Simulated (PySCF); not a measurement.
15N chemical shifts

Theory: NMR shieldings at PBE0/pcSseg-1/GIAO, structure optimised with GFN2-xTB, in PySCF 2.14 (no relativistic terms, gas phase, single conformer, one averaged value for each set of equivalent atoms).

Shieldings were converted by a linear fit to measured shifts: 15N (scatter 6.3 ppm rms vs CH3NO2, solution or neat liquid). A few per cent of atoms miss by over 2 rms, more outside the fitted compound classes.

Task: Give the 15N shifts of `C=C[C@H]1CCNC1=O`, `CCCc1ncco1`, `CCN(C)C`, `N#CC[Si@@H](Cl)CCCl`.

Result: 
| compound | environment | δ (ppm) |
| --- | --- | --- |
| C=C[C@H]1CCNC1=O | amide-type nitrogen | -281.4 |
| CCCc1ncco1 | pyridine-type nitrogen of an azole | -121.8 |
| CCN(C)C | amine nitrogen | -350.3 |
| N#CC[Si@@H](Cl)CCCl | nitrile nitrogen | -119.2 |

Task: Order these by 15N shift, lowest first.
A. NC(=O)C=C1CCC1
B. C=C/C=C/NC(C)=O
C. CCCNC
D. N#CC1CCOCC1

Result: C (-348.2 ppm, amine nitrogen), A (-288.7 ppm, amide-type nitrogen), B (-244.1 ppm, amide-type nitrogen), D (-115.1 ppm, nitrile nitrogen).

Cost: 8 timed runs behind this (PBE0/pcSseg-1 NMR shielding; inputs of 15 to 17 atoms) needed 12 to 74 s of wall time each (median 32 s), on one thread of various AMD EPYC and Arm Neoverse processors (where recorded). Some hosts were shared, so the times are rough.
